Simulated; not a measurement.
Spin states of [H7Si3]+, started from a rough xTB geometry. Each multiplicity (1, 3) was relaxed separately from this start (or a copy with other small noise):

```xyz
10

Si     2.2830     0.3074     0.2170
Si     0.0035    -0.3870    -0.3943
Si    -2.2773    -0.0324     0.1527
H      2.9432    -0.9180     0.6473
H      2.0675     1.3148     1.2528
H      2.8668     0.8653    -1.0641
H      0.1393    -1.2600    -1.5397
H     -2.9265    -1.3569     0.2314
H     -2.8126     0.7894    -0.9249
H     -2.2870     0.6776     1.4218
```

Charge 1. Energies are electronic, without zero-point terms. Only these multiplicities were tried. The multiplicity alone is fixed; the spatial state is the one that the search reached.

Question: Which multiplicity is lowest with r2SCAN/def2-TZVP (unrestricted), and by how much?

Answer: Singlet < triplet. The singlet lies lowest; the triplet follows 34.1 kcal/mol above it.

```json
[
 {"state": "singlet", "ΔE (kcal/mol)": "0.0", "<S²>": "0.00", "point group": "C2", "bonding": "same bonds", "Hessian": "minimum"},
 {"state": "triplet", "ΔE (kcal/mol)": "34.1", "<S²>": "2.01", "point group": "C1", "bonding": "same bonds", "Hessian": "minimum"}
]
```

- singlet: Bond lengths (Å): Si1–Si2 2.350, Si1–H4 1.488, Si1–H5 1.475, Si1–H6 1.478, Si2–Si3 2.350, Si2–H7 1.487, Si3–H8 1.478, Si3–H9 1.489 (the first ones only); angles (°): Si2–Si1–H4 98.3, Si2–Si1–H5 108.6, Si2–Si1–H6 106.9, H4–Si1–H5 113.1, H4–Si1–H6 112.6, H5–Si1–H6 115.7, Si1–Si2–Si3 131.1, Si1–Si2–H7 114.4 (the first ones only).
- triplet: Distances (Å): Si1–Si2 2.457, Si1–H4 1.486, Si1–H5 1.475, Si1–H6 1.476, Si2–Si3 2.451, Si2–H7 1.486, Si3–H8 1.486, Si3–H9 1.477 (the first ones only); angles (°): Si2–Si1–H4 95.7, Si2–Si1–H5 107.2, Si2–Si1–H6 105.5, H4–Si1–H5 114.8, H4–Si1–H6 115.4, H5–Si1–H6 115.3, Si1–Si2–Si3 85.3, Si1–Si2–H7 113.7 (the first ones only).
